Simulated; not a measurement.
Harmonic frequencies (cm⁻¹) at PBE0-D4/def2-TZVP from the program: 129, 137, 137, 162, 162, 179, 229, 230, 262, 520, 521, 530, 533, 626, 629, 629, 638, 785, 851, 854, 854, 1558, 1560, 1560, 1565, 3552, 3552, 3553, 3553, 3650, 3651, 3651, 3652.

Each molecule was computed in one conformer, which needn't be the lowest.

Task: Which molecule is it?
A. `[CH3][SnH2][SeH]`
B. `C[O][Sn]([NH2])([F])[F]`
C. `[NH2][Sn]([NH2])([NH2])[NH2]`
D. `[CH3][SnH]([SiH3])[Cl]`

Result: C.

Wall-clock times of runs on species here: PBE0-D4/def2-TZVP vibrational analysis (4 runs), 98 s to 3.4 min each. They ran on 2 to 4 threads of AMD EPYC 7R13 (where recorded), plus one NVIDIA H100 GPU for 2 of the runs. Some shared hosts and GPUs; development build.
